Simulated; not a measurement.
A nucleus of charge 102.5 with 101 electrons, 101 electrons, occupied as [Rn] 5f14 7s1.

All-electron calculation, scalar-relativistic Kohn-Sham, r2SCAN, spin-polarised, spherical densities, finite nucleus; open shells are filled with parallel spins first (spin-orbit coupling, left out, can overturn this in heavy ions); meta-GGA in the generalised Kohn-Sham scheme; Fermi nuclear charge, rms radius 5.95 fm (estimated from 0.836 A^(1/3) + 0.57 fm). Program: a radial shooting solver on a logarithmic mesh with Libxc functionals.

Energy parts (eV):
| part | energy |
|---|---|
| total | -1007322.59 |
| kinetic | 1248535.02 |
| electron-nucleus | -2608149.14 |
| Hartree | 367980.74 |
| exchange-correlation | -15689.21 |

Orbitals (lengths in bohr, moments of r in powers of bohr):
1s up: occ. 1; eigenvalue (eV) -152000.0; <r^2> 0.0001898; <r^4> 1.075e-07
1s down: occ. 1; eigenvalue (eV) -152000.0; <r^2> 0.0001898; <r^4> 1.075e-07
2s up: occ. 1; eigenvalue (eV) -29727.10; <r^2> 0.002791; <r^4> 0.00001387
2s down: occ. 1; eigenvalue (eV) -29727.10; <r^2> 0.002791; <r^4> 0.00001387
2p up: occ. 3; eigenvalue (eV) -23604.42; <r^2> 0.002673; <r^4> 0.00001439
2p down: occ. 3; eigenvalue (eV) -23604.42; <r^2> 0.002673; <r^4> 0.00001439
3s up: occ. 1; eigenvalue (eV) -7779.313; <r^2> 0.01794; <r^4> 0.0004877
3s down: occ. 1; eigenvalue (eV) -7779.313; <r^2> 0.01794; <r^4> 0.0004877
3p up: occ. 3; eigenvalue (eV) -6115.705; <r^2> 0.02024; <r^4> 0.0006422
3p down: occ. 3; eigenvalue (eV) -6115.705; <r^2> 0.02024; <r^4> 0.0006422
3d up: occ. 5; eigenvalue (eV) -4905.620; <r^2> 0.01707; <r^4> 0.0005064
3d down: occ. 5; eigenvalue (eV) -4905.618; <r^2> 0.01707; <r^4> 0.0005064
4s up: occ. 1; eigenvalue (eV) -2117.072; <r^2> 0.08098; <r^4> 0.009341
4s down: occ. 1; eigenvalue (eV) -2117.060; <r^2> 0.08098; <r^4> 0.009341
4p up: occ. 3; eigenvalue (eV) -1574.997; <r^2> 0.09773; <r^4> 0.01384
4p down: occ. 3; eigenvalue (eV) -1574.983; <r^2> 0.09772; <r^4> 0.01384
4d up: occ. 5; eigenvalue (eV) -1111.450; <r^2> 0.1056; <r^4> 0.01697
4d down: occ. 5; eigenvalue (eV) -1111.435; <r^2> 0.1056; <r^4> 0.01697
4f up: occ. 7; eigenvalue (eV) -651.0068; <r^2> 0.09891; <r^4> 0.01681
4f down: occ. 7; eigenvalue (eV) -650.9961; <r^2> 0.09891; <r^4> 0.01681
5s up: occ. 1; eigenvalue (eV) -501.5163; <r^2> 0.3287; <r^4> 0.1506
5s down: occ. 1; eigenvalue (eV) -501.5102; <r^2> 0.3287; <r^4> 0.1505
5p up: occ. 3; eigenvalue (eV) -327.6262; <r^2> 0.4270; <r^4> 0.2588
5p down: occ. 3; eigenvalue (eV) -327.6230; <r^2> 0.4270; <r^4> 0.2588
5d up: occ. 5; eigenvalue (eV) -166.7615; <r^2> 0.5719; <r^4> 0.4915
5d down: occ. 5; eigenvalue (eV) -166.7467; <r^2> 0.5719; <r^4> 0.4915
5f up: occ. 7; eigenvalue (eV) -20.4446; <r^2> 1.268; <r^4> 3.567
5f down: occ. 7; eigenvalue (eV) -20.3823; <r^2> 1.253; <r^4> 3.402
6s up: occ. 1; eigenvalue (eV) -80.1081; <r^2> 1.594; <r^4> 3.682
6s down: occ. 1; eigenvalue (eV) -80.1088; <r^2> 1.593; <r^4> 3.669
6p up: occ. 3; eigenvalue (eV) -40.1079; <r^2> 2.641; <r^4> 10.73
6p down: occ. 3; eigenvalue (eV) -40.0231; <r^2> 2.595; <r^4> 10.17
7s up: occ. 1; eigenvalue (eV) -14.2989; <r^2> 11.37; <r^4> 188.2
7s down: occ. 0; eigenvalue (eV) -12.4837; <r^2> 11.94; <r^4> 223.9

The highest occupied level is 7s up at -14.299 eV. Spin moment in Bohr magnetons: 1. Summed over all electrons, <r^2> = 60.38 bohr^2, which gives a Langevin (diamagnetic) susceptibility term of -47.8 x 10^-6 cm^3/mol. The density falls to 0.001 e/bohr^3 at r = 4.16 bohr. The electron density at the nucleus is 1.702e+07 e/bohr^3 (large components only). The spin density at the nucleus is 486.1 e/bohr^3 (1s 2.1, 2s 0.7, 3s 0.6, 4s -0.2, 5s 1.8, 6s 5.4, 7s 475.7).

Cost: the calculation behind this took 0.25 s (wall time) on one thread (processor not recorded).
